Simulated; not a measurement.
Bk+, configuration [Rn] 5f9 7s0.5 7p0.5 (fractional occupations, a model configuration). Calculated with a radial shooting solver on a logarithmic mesh with Libxc functionals: scalar-relativistic Kohn-Sham, PBE, spin-polarised, spherical densities, point nucleus; open shells are filled with parallel spins first (spin-orbit coupling, left out, can overturn this in heavy ions).

Radial electron density D(r) = 4 pi r^2 rho(r):

```
   r/bohr * D(r) (the largest magnitude, 193, reaches the edge; | marks zero)
 0.001918 |                 *
 0.002663 |                       *
 0.003697 |                              *
 0.005132 |                                     *
 0.007124 |                                        *
  0.00989 |                                      *
  0.01373 |                                   *
  0.01906 |                                    *
  0.02646 |                                             *
  0.03673 |                                                      *
  0.05098 |                                                 *
  0.07077 |                                           *
  0.09825 |                                                   *
   0.1364 |                                               *
   0.1893 |                                 *
   0.2628 |                                       *
   0.3648 |                          *
   0.5065 |             *
   0.7031 |           *
    0.976 |      *
    1.355 |   *
    1.881 | *
    2.611 *
    3.625 *
    5.032 *
    6.985 *
    9.696 *
    13.46 *
```

D(r) has 4 maxima, at r = 0.00766, 0.0392, 0.111, 0.269 bohr, and minima at 0.0159, 0.0691, 0.192 bohr, inside which lie 1.83, 10.76, 30.16 electrons.

Cost: the run behind this took 0.4 s of wall time on one thread (processor not recorded).
